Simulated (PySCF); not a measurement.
HBrGeS, singlet, at a GFN2-xTB geometry.

Input for PySCF:
```python
from pyscf import gto, scf, dft, solvent

mol = gto.Mole()
mol.atom = '''
    Ge    0.17820493   -0.97952960    0.10829729
    Br    0.81806829    1.27700871    0.09018701
    S    -2.00414445   -0.70869642   -0.39150633
    H    -2.26863656   -2.01121513   -0.35795711
'''
mol.basis = '6-31g'
mol.verbose = 4
mol.build()

mf = dft.RKS(mol)
mf.xc = 'pbe0'
mf = mf.PCM()
mf.with_solvent.method = 'COSMO'
mf.with_solvent.eps = 35.688
mf.kernel()
mf.analyze()
```

What does this run give for the nuclear repulsion energy, number of basis functions, HOMO energy, HOMO-LUMO gap, total energy?


The nuclear repulsion energy is 474.6076 Eh and the number of basis functions comes out as 69. The HOMO energy is -7.38 eV and the HOMO-LUMO gap is 4.62 eV. The total energy comes out as -5048.5454 Eh.
